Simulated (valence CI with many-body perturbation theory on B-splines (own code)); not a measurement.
Results of a calculation; reference values are marked as such.
## Nb10+: what the settings do

Method: configuration interaction combined with many-body perturbation theory (CI+MBPT): three valence electrons over a frozen Dirac-Fock core [Ar] 3d10, a basis of 6 s, 6 p, 5 d, 3 f, 1 g functions for each j, with the one-electron correlation potential Σ1 (screened to all orders), the two-electron term Σ2, the three-electron term Σ3, Breit, model QED; selected single and double excitations, second order for the rest, scaled by the run's own slope (own B-spline code, finite nucleus).

No measured spectrum was set against this ion. As an estimate, levels hold to about 250 cm⁻¹ or 0.2 % of their energy and the worst to 1 %, as in measured heavy ions of charge 2 to 7; those with d or f electrons hold less well.

The reference run has the lowest level 4s2 4p 2P°_1/2 and an ionisation energy of 200.813 eV. Its largest variational space holds 3250 state functions.

Names give the largest LS component (configuration and term), which can be under half, so a name can repeat, a term be missing and a line seem to break the LS rules; names also repeat where a configuration has a term twice. Letters in brackets count levels of one name in rising energy.

Changed runs:
A. box radius (bohr) 10.419 → 7.34
B. correlating orbitals by l 3 3 3 2 1 → 4 4 3 0 0; scale of Σ2 1 → 0
C. averaging of valence orbitals over low configurations on → off
D. factor on the speed of light 1 → 1.1 (bad on purpose)

Excitation energies of the reference run in cm⁻¹, and shifts in cm⁻¹:

| Level | Reference | A | B | C | D |
| --- | --- | --- | --- | --- | --- |
| 4s2 4p 2P°_3/2 | 23916 | 0 | -126 | +0.4 | -4334 |
| 4s 4p2 4P_1/2 | 181962 | +0.3 | -2998 | +6.4 | -3476 |
| 4s 4p2 4P_3/2 | 193208 | +0.3 | -3219 | +7.1 | -5924 |
| 4s 4p2 4P_5/2 | 204232 | +0.3 | -3068 | +7.0 | -7502 |
| 4s 4p2 2D_3/2 | 240951 | +0.3 | -563 | +4.7 | -6574 |
| 4s 4p2 2D_5/2 | 246084 | +0.3 | -883 | +5.5 | -8187 |
| 4s 4p2 2S_1/2 | 275428 | +0.3 | +3858 | -4.8 | -5024 |
| 4s 4p2 2P_1/2 | 299594 | +0.3 | +4371 | -4.3 | -8779 |
| 4s 4p2 2P_3/2 | 305733 | +0.3 | +5876 | -3.3 | -8907 |
| 4s2 4d 2D_3/2 | 390375 | +0.4 | +4621 | +36 | -4889 |
| 4s2 4d 2D_5/2 | 393879 | +0.5 | +4557 | +36 | -5486 |
| 4p3 4S°_3/2 [a] | 456095 | +0.6 | +983 | +4.4 | -8327 |
| Ionisation energy (eV) | 200.813 | +0.00013 | +0.163 | +0.001 | -0.547 |

Timing: 5 timed runs behind this took 18 to 23 s of wall time each (median 19 s), on one thread of Intel Xeon 6975P-C (Granite Rapids). The hosts were shared with other jobs.
